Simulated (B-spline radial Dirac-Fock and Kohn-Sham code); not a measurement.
# The H-like isoelectronic sequence (1 electrons), Z = 91 to 110

Method: relaxed Dirac-Fock hole states (ΔSCF) with Breit and QED corrections and a finite nucleus. Computed with a radial atomic solver. Binding energies in eV, tabulated ground configurations (1s1 throughout). Electron correlation is not included.

```
   ion  outermost level  NIST ionisation energy
 Pa⁹⁰⁺    128506.3 (1s)              128507 ± 3
  U⁹¹⁺    131814.8 (1s)          131816.2 ± 0.5
 Np⁹²⁺    135201.3 (1s)              135202 ± 4
 Pu⁹³⁺    138638.9 (1s)          138640.2 ± 2.5
 Am⁹⁴⁺    142152.0 (1s)          142153.5 ± 0.9
 Cm⁹⁵⁺    145741.6 (1s)          145740.1 ± 1.6
 Bk⁹⁶⁺    149396.7 (1s)              149398 ± 5
 Cf⁹⁷⁺    153122.6 (1s)              153124 ± 5
 Es⁹⁸⁺    156925.4 (1s)              156927 ± 6
 Fm⁹⁹⁺    160802.6 (1s)              160808 ± 6
Md¹⁰⁰⁺    164762.0 (1s)              164764 ± 7
No¹⁰¹⁺    168803.2 (1s)              168804 ± 7
Lr¹⁰²⁺                ?                       ?
Rf¹⁰³⁺    177134.8 (1s)              177142 ± 9
Db¹⁰⁴⁺    181436.0 (1s)             181445 ± 10
Sg¹⁰⁵⁺    185829.5 (1s)             185835 ± 11
Bh¹⁰⁶⁺    190318.3 (1s)             190329 ± 12
Hs¹⁰⁷⁺    194908.9 (1s)             194911 ± 14
Mt¹⁰⁸⁺    199587.8 (1s)             199605 ± 15
Ds¹⁰⁹⁺    204374.7 (1s)             204394 ± 16
```

Problem. Fill in the row of Lr¹⁰²⁺.

Solution. outermost 172923.0 (1s), NIST 172928 ± 9 eV.

NIST's values are for the lowest levels; a dash marks a value that is missing or belongs to another shell. Their kind here: theoretical.
